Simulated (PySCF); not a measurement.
How methods differ on the ionisation energy of Rn²⁺

Rn²⁺ [Xe] 4f14 5d10 6s2 6p4 (3P) → Rn³⁺ [Xe] 4f14 5d10 6s2 6p3 (4S), as a difference of total energies. Computed with PySCF 2.14 in def2-QZVPP with one added diffuse shell each of s, p, d, f type with the def2 core potential (60 electrons) (8s7p5d5f1g, 98 functions), with a scalar-relativistic core potential. Correlated levels: valence: 5s2 5p6 5d10 frozen. The calculations carry no spin-orbit coupling.

**Question.** Order these methods by the ionisation energy they give, lowest first.
A. UHF
B. CCSD (valence)
C. SCS-MP2 (valence)
D. CCSD(T) (valence)

**Answer.** A (27.532 eV), C (28.363 eV), B (28.415 eV), D (28.443 eV).

Spin-orbit coupling is strong in these open shells (close to jj coupling). The scalar numbers leave it out and a first-order estimate fails, so it can dominate the gap to the real levels.

Errors of the correlated levels include the incompleteness of this basis and the frozen core.

For comparison: 29.4 ± 1 eV (semi-empirical (NIST evaluation); NIST Atomic Spectra Database, ionization energies).
